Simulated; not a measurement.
`CB(C)[SiH2]F` + `N[SiH3]` → `F[SiH2]N[SiH3]` + `CBC` at 700 K and 1 bar (cleavage of the Si–B bond).

Computed with an electronic-structure code on PBE0-D4/def2-TZVP structures; ΔE is electronic, products minus reactants. CBS: MP2 limit from def2 TZ/QZ plus the TZ coupled-cluster correction, frozen cores. This one scheme is used for every species. One conformer a species, not always the lowest.

```json
{"species": "`CB(C)[SiH2]F`", "CCSD(T)/CBS energy (Eh)": "-494.64628", "H − E (kJ/mol)": "344.4", "S (J/(mol·K))": "509.7"}
{"species": "`N[SiH3]`", "CCSD(T)/CBS energy (Eh)": "-346.80422", "H − E (kJ/mol)": "180.7", "S (J/(mol·K))": "336.4"}
{"species": "`F[SiH2]N[SiH3]`", "CCSD(T)/CBS energy (Eh)": "-736.37696", "H − E (kJ/mol)": "238.4", "S (J/(mol·K))": "454.4"}
{"species": "`CBC`", "CCSD(T)/CBS energy (Eh)": "-105.11307", "H − E (kJ/mol)": "282.8", "S (J/(mol·K))": "377.9"}
```

H − E and S are ideal-gas, rigid-rotor, harmonic terms from PBE0-D4/def2-TZVP, for one conformer and one mirror image of each species. 1 Eh = 2625.50 kJ/mol, R = 8.31446 J/(mol·K).

**Question.** By hand: ΔE, ΔH, ΔS and ΔG.

**Answer.** ΔE = (-736.37696) + (-105.11307) − (-494.64628) − (-346.80422) = -0.03953 Eh = -103.8 kJ/mol. Δ(H − E) = 238.4 + 282.8 − 344.4 − 180.7 = -3.9, so ΔH = -107.7 kJ/mol. ΔS = 454.4 + 377.9 − 509.7 − 336.4 = -13.8 J/(mol·K). ΔG = -107.7 − 700 × (-13.8)/1000 = -98.0 kJ/mol.

**Question.** By hand: the equilibrium constant, and the temperature at which ΔG would vanish if ΔH and ΔS stayed fixed.

**Answer.** log₁₀ K = −ΔG/(RT ln 10) = 7.3. ΔG = 0 at ΔH/ΔS = 7804 K, far beyond where these terms or the molecules hold.

The number of gas molecules stays the same, so ΔS is small and ΔH decides. A doubt of 5 kJ/mol in ΔE shifts log₁₀ K by 0.4 here. Other conformers and mirror images would add mixing entropy, several J/(mol·K) or more a flexible species. Modes under 60 cm⁻¹, often nearly free rotors, make the harmonic entropy too high. These are equilibria of isolated gas molecules and say nothing of rates. Largest T1 diagnostic: 0.011 (customary marks: 0.02 for closed shells, 0.045 for open ones).

Wall times of runs on species here (7 to 13 atoms): PBE0-D4/def2-TZVP relaxation (4 runs), 4 to 31 s each on 2 to 4 threads, plus one NVIDIA H100 GPU for one of the runs; PBE0-D4/def2-TZVP vibrational analysis (4 runs), 15 s to 2.1 min each on 2 to 4 threads, plus one NVIDIA H100 GPU for one of the runs. They ran on various AMD EPYC, Arm Neoverse and Intel Xeon processors (where recorded). Some hosts and some GPUs were shared, so the times are rough. The program was a development build.
